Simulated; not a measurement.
Gas-phase electronic energies from the program, PBE0-D4/def2-TZVP geometries. CCSD(T)/CBS is the MP2 limit (def2-TZVPP, def2-QZVPP) plus CCSD(T) − MP2 in def2-TZVPP, frozen cores. This one scheme is used for every species. Functionals use def2-TZVPP. One conformer a species, not always the lowest.

`BN[SiH2]C` + `CCS` → `CCS[SiH2]C` + `BN`  (ligand exchange at the Si–N bond)

CCSD(T)/CBS gives -3.8 kcal/mol.

Problem. Another level gave -3.8 kcal/mol. Which?
A. CCSD/def2-TZVPP
B. HF/def2-TZVPP
C. PBE0/def2-TZVPP
D. ωB97M-V/def2-TZVPP

Solution. D. ωB97M-V -3.8, PBE0 -5.0, HF/def2-TZVPP -0.5, CCSD/def2-TZVPP -2.5 kcal/mol.

Largest T1 diagnostic among the species: 0.012.

The D4 term adds −1.3 kcal/mol with B3LYP and −0.7 kcal/mol with PBE0; it sums over pairs of atoms, weighted by their polarisabilities, and B3LYP, whose exchange is more repulsive, gets the larger term. In def2-TZVPP, CCSD(T) changes the Hartree–Fock value by −2.7 kcal/mol (the triples alone add −0.7 kcal/mol) and MP2 changes it by −3.5 kcal/mol.

B3LYP here is the variant with VWN-RPA as its local correlation; programs differ in this.

CCSD(T)/CBS has its own doubt, a few kJ/mol and more with outer-core shells, so smaller differences from it don't rank the levels.

Wall times of runs on species here: PBE0-D4/def2-TZVP vibrational analysis (3 runs), 9 s to 3.8 min each. They ran on 2 to 4 threads of Intel Xeon Platinum 8259CL (where recorded). Some shared hosts; development build.
